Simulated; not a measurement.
Consider the ligand exchange at the Si–C bond: `Cl[SiH2][CH2][GeH3]` + `NBO` → `NBO[SiH2]Cl` + `[CH3][GeH3]`.

Gas-phase electronic energies from the program, PBE0-D4/def2-TZVP geometries. CCSD(T)/CBS is the MP2 limit (def2-TZVPP, def2-QZVPP) plus CCSD(T) − MP2 in def2-TZVPP, frozen cores. This one scheme is used for every species. Functionals use def2-TZVPP. B3LYP here is the variant with VWN-RPA as its local correlation; programs differ in this. For Ge outer-core shells are correlated without core-valence functions, which leaves a few kJ/mol of doubt a bond. Scalar relativity is left out up to krypton. One conformer a species, not always the lowest.

| level | ΔE (kcal/mol) | difference from CCSD(T)/CBS |
| --- | --- | --- |
| PBE-D4 | -19.9 | 2.3 |
| revPBE-D4 | -19.8 | 2.4 |
| r2SCAN-D4 | -22.7 | -0.5 |
| B3LYP-D4 | -23.5 | -1.3 |
| r2SCANh-D4 | -22.7 | -0.5 |
| CAM-B3LYP-D4 | -24.2 | -2.0 |
| ωB97M-V | -22.4 | -0.2 |
| B2PLYP | -24.0 | -1.8 |
| PBE-QIDH | -22.0 | 0.2 |
| revPBE | -20.5 | 1.7 |
| BLYP | -23.9 | -1.7 |
| CAM-B3LYP | -24.7 | -2.5 |
| RPA@PBE/def2-TZVPP | -22.6 | -0.4 |
| MP2/def2-TZVPP | -22.5 | -0.3 |
| MP2/def2-QZVPP | -22.4 | -0.2 |
| CCSD/CBS(def2) | -22.8 | -0.6 |
| CCSD(T)/CBS | -22.2 | 0 |

(1) What do rigid-rotor, harmonic-oscillator terms from PBE0-D4/def2-TZVP frequencies (298.15 K, 1 bar) make of the CCSD(T)/CBS value? (Best estimate.)

Largest T1 diagnostic among the species: 0.012.

Results:

(1) Computed: ΔZPE = 0.0 kcal/mol, ΔH = -22.2 kcal/mol, ΔS = -6 J/(mol·K), ΔG = -21.7 kcal/mol. Modes under 50 cm⁻¹ make the entropy rough.

Leaving LDA and LC-ωPBE aside and taking each functional with its dispersion term where it has one, the values, not all of them listed here, spread over 4.8 kcal/mol, from BHLYP-D4 to revPBE-D4. From PBE to PBE0 (25 % exact exchange), in def2-TZVPP and without D4, ΔE moves by −0.7 kcal/mol.

CCSD(T)/CBS has its own doubt, a few kJ/mol and more with outer-core shells, so smaller differences from it don't rank the levels.

Wall-clock times of runs on species here (7 to 11 atoms): LC-wPBE/def2-TZVPP single point (3 runs), 1.6 to 3.9 s each; BHLYP-D4/def2-TZVPP single point (4 runs), 1.9 to 4.6 s each; r2SCAN-D4/def2-TZVPP single point (4 runs), 2.7 to 5 s each; B97M-V/def2-TZVPP single point (4 runs), 3.8 to 15 s each; PBE0-D4/def2-TZVP relaxation (4 runs), 9.5 to 42 s each; PBE0-D4/def2-TZVP vibrational analysis (4 runs), 62 s to 3.3 min each. They ran on 2 to 4 threads of Arm Neoverse V1 or Intel Xeon 6975P-C (where recorded). Some hosts were shared, and the program was a development build.
